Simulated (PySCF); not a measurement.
An unknown is described by computed data only.

Elements present: C, F, H and O. Monoisotopic mass: 168.0762 u.

| Property | Result |
| --- | --- |
| Couplings | largest of the computed one-bond spin–spin couplings (means over like bonds): 19F–13C -302.1, 19F–13C -300.3, 19F–13C -236.2, 13C–1H +187.4, 13C–1H +155.6, 13C–1H +152.9, 13C–1H +150.9, 13C–1H +150.6 Hz [B3LYP/pcJ-1, spin–dipole term left out for some pairs] |
| 13C NMR | chemical shifts (computed TMS as zero) by class: 121.1 (1 C), 85.1 (1 C), 68.6 (1 C), 65.8 (1 C), 40.4 (1 C), 38.0 (1 C), 28.9 (1 C) ppm [GIAO PBE0/pcSseg-1] |
| Rotational structure | rotational constants A, B, C: 1.752, 0.633, 0.516 GHz [PBE0-D3(BJ)/def2-SVP] |
| Polarisability | 86.4 au [CAM-B3LYP/def2-SVPD] |
| 1H NMR | chemical shifts (computed TMS as zero) by class: 5.68 (1 H), 4.38 (1 H), 4.10 (1 H), 3.82 (1 H), 3.56 (1 H), 3.22 (1 H), 2.54 (1 H), 2.00 (1 H), 1.77 (1 H), 1.62 (1 H), 0.84 (1 H) ppm [GIAO PBE0/pcSseg-1] |
| Triplet | lowest triplet excitation (Tamm–Dancoff): 7.37 eV [TDA CAM-B3LYP/def2-SVPD] |
| NMR, other nuclei | isotropic shieldings of nuclei other than C and H, by class: 305 (1 O), 317 (1 F), 327 (1 F), 433 (1 F) ppm [GIAO PBE0/pcSseg-1] |
| UV, first state | lowest singlet excitation: 7.53 eV (165 nm, f = 0.003) [TDDFT CAM-B3LYP/def2-SVPD] |

The electronic properties come from PySCF, for the isolated species, density fitting. Levels stand in brackets. NMR shifts are as computed; neighbouring signals can stand in another order in a measured spectrum. One conformer (not necessarily the lowest) at the PBE0-D3(BJ)/def2-SVP geometry, without solvent, vibrations or thermal averaging. NMR classes are plain means over equivalent atoms (diastereotopic ones count apart unless rotation or inversion swaps them), as if these changed places fast.

Question: Which formula fits the mass and the elements?

Answer: C7H11F3O (calculated 168.0762). No other formula that holds each of these elements comes within 0.0003 u with a fitting electron parity and a possible valence count.

Question: Propose a structure and show how it fits.

Answer: Numbering: `[F:1][CH2:2][C@@H:3]1[CH2:4][O:5][CH2:6][C@H:7]([CH:8]([F:9])[F:10])[CH2:11]1`. Its formula, C7H11F3O, gives 1 degree of unsaturation: 1 ring and 0 π bonds in the structure found. 7 carbons fall into 7 classes; from least to most shielded: CHF2 carbon [C8] (121.1 ppm), sp3 C–F carbon [C2] (85.1 ppm), ring sp3 carbon bound to oxygen [C4] (68.6 ppm), ring sp3 carbon bound to oxygen [C6] (65.8 ppm), sp3 CH carbon [C7] (40.4 ppm), sp3 CH carbon [C3] (38.0 ppm), ring CH2 carbon [C11] (28.9 ppm). Hydrogen classes from least to most shielded: 1 H on a CHF2 carbon, C8 (5.68 ppm), 1 H on an sp3 C–F carbon, C2 (4.38 ppm), 1 H on an sp3 carbon bound to oxygen, C6 (4.10 ppm), 1 H on an sp3 C–F carbon, C2 (3.82 ppm), 1 H on an sp3 carbon bound to oxygen, C4 (3.56 ppm), 1 H on an sp3 carbon bound to oxygen, C6 (3.22 ppm), 1 H on an sp3 carbon bound to oxygen, C4 (2.54 ppm), 1 H on a ring CH2 carbon, C11 (2.00 ppm), 1 H on an sp3 CH carbon, C3 (1.77 ppm), 1 H on an sp3 CH carbon, C7 (1.62 ppm), 1 H on a ring CH2 carbon, C11 (0.84 ppm). The other shieldings belong to: 305 ppm, cyclic ether oxygen [O5]; 317 ppm, fluorine of a CF2 group [F9]; 327 ppm, fluorine of a CF2 group [F10]; 433 ppm, alkyl fluorine [F1]. The couplings run between: -302.1 Hz, fluorine of a CF2 group [F9] and CHF2 carbon [C8]; -300.3 Hz, fluorine of a CF2 group [F10] and CHF2 carbon [C8]; -236.2 Hz, alkyl fluorine [F1] and sp3 C–F carbon [C2]; +187.4 Hz, CHF2 carbon [C8] and its hydrogen; +155.6 Hz, sp3 carbon bound to oxygen [C6] and its hydrogen; +152.9 Hz, sp3 C–F carbon [C2] and its hydrogen; +150.9 Hz, sp3 carbon bound to oxygen [C4] and its hydrogen; +150.6 Hz, sp3 C–F carbon [C2] and its hydrogen. The optimised geometry has point group C1 and is an asymmetric top. Structure: `FC[C@@H]1COC[C@H](C(F)F)C1`. Computed isomers that give other values at the same levels: `C[C@@H]1CCC[C@@H]1OC(F)(F)F` (smallest rotational constant: 0.661 GHz; this holds for the one conformer computed); `FC(F)(F)CC[C@H]1CCOC1` (rotational constant A: 2.948 GHz; this holds for the one conformer computed); `C[C@@H]1CCOC[C@H]1C(F)(F)F` (smallest rotational constant: 0.670 GHz; this holds for the one conformer computed). The assignments are read from this structure; whether some other isomer fits the data as well wasn't checked. The mirror image fits equally.

One-bond C–F couplings are unscaled; at this level they come out some 30 % too large in size.

Wall-clock times with 22 atoms in the input: PBE0/pcSseg-1 NMR shielding, 50 s on 2 threads; TDDFT CAM-B3LYP/def2-SVPD, 1.9 min on 2 threads; B3LYP/pcJ-1 indirect spin-spin coupling, 2.5 min on 2 threads; PBE0-D3(BJ)/def2-SVP geometry optimisation (4 runs), 2.2 to 24 min each on 1 to 2 threads. They ran on Intel Xeon at 2.5 GHz or Intel Xeon at 2.8 GHz (where recorded). The times give a sense of scale, and aren't a controlled comparison. Some hosts were shared with other jobs, which can slow a run.
